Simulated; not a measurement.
All-electron atom: the actinium anion Ac- in [Rn] 6d2 7s2. Calculated with a radial shooting solver on a logarithmic mesh with Libxc functionals: scalar-relativistic Kohn-Sham, LDA (Slater exchange, Perdew-Wang correlation), spin-unpolarised, spherical densities, point nucleus; hard spherical wall at 6 bohr.

Normalised radial functions P(r) = r R(r), r in bohr:

```
   r/bohr * 7s, o 7d (the largest magnitude, 0.653, reaches the edge; | marks zero, & curves that meet)
0.0008759                             o*
 0.001178                             o*
 0.001583                             o*
 0.002129                             o *
 0.002839                             o *
 0.003817                             o *
 0.005132                             o *
   0.0069                             o *
 0.009277                             o *
  0.01237                             o*
  0.01664                             &
  0.02237                            *|o
  0.03007                          *  | o
  0.04043                          *  |  o
  0.05392                           * |   o
  0.07249                             |*    o
  0.09747                             |   * o
    0.131                             |   &
   0.1748                           o *
    0.235                      o *    |
   0.3159                     o   *   |
   0.4248                            o|   *
   0.5711                             |        &
   0.7617                             |  *          o
    1.024                   *         |    o
    1.377                * o          |
    1.851      o                    * |
    2.489          o                  |               *
    3.319                             |  o                       *
    4.463                             |                      *   o
        6                             &
```

7s: eigenvalue 5.937 eV, 6 radial nodes at r = 0.0163, 0.0666, 0.171, 0.377, 0.813, 1.91 bohr, <r> = 3.56 bohr, 90 % of the charge inside 4.74 bohr. 7d (empty): eigenvalue 22.026 eV, 4 radial nodes at r = 0.162, 0.438, 1.14, 3.22 bohr, <r> = 3.52 bohr, 90 % of the charge inside 5.12 bohr.

Cost: the run behind this took 0.17 s of wall time on one thread (processor not recorded).
